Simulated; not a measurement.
Reaction (substitution at a C–O bond): `OCO` + `NBF` → `OCNBF` + H₂O

Isolated molecules relaxed with PBE0-D4/def2-TZVP; ΔE leaves out vibrations. CCSD(T)/CBS adds triple-zeta CCSD(T) − MP2 to the extrapolated MP2 energy (def2 sets, frozen cores). This one scheme is used for every species. Each species was taken in one conformer, which may not be the lowest.

| species | CCSD(T)/def2-TZVPP energy (Eh) |
| --- | --- |
| `OCO` | -190.69680 |
| `NBF` | -181.10681 |
| `OCNBF` | -295.46532 |
| H₂O | -76.33701 |

(1) Work out ΔE.

Largest T1 diagnostic among the species: 0.012.

Results:

(1) ΔE = (-295.46532) + (-76.33701) − (-190.69680) − (-181.10681) = 0.00128 Eh = +0.03 eV. CCSD(T)/CBS gives 0.00 eV.

The D4 term adds −0.05 eV with B3LYP and −0.03 eV with PBE0; it sums over pairs of atoms, weighted by their polarisabilities, and B3LYP, whose exchange is more repulsive, gets the larger term. In def2-TZVPP, CCSD(T) changes the Hartree–Fock value by −0.11 eV (the triples alone add −0.01 eV) and MP2 changes it by −0.14 eV.

B3LYP here is the variant with VWN-RPA as its local correlation; programs differ in this.

Wall times of runs on species here (3 to 10 atoms): PBE0-D4/def2-TZVPP single point (4 runs), 0.2 to 1.4 s each; CCSD(T)/def2-TZVPP single point (4 runs), 0.3 to 72 s each. They ran on 2 to 4 threads of AMD EPYC 7R13 or Arm Neoverse V2 (where recorded). Some hosts were shared, so the times are rough. The program was a development build.
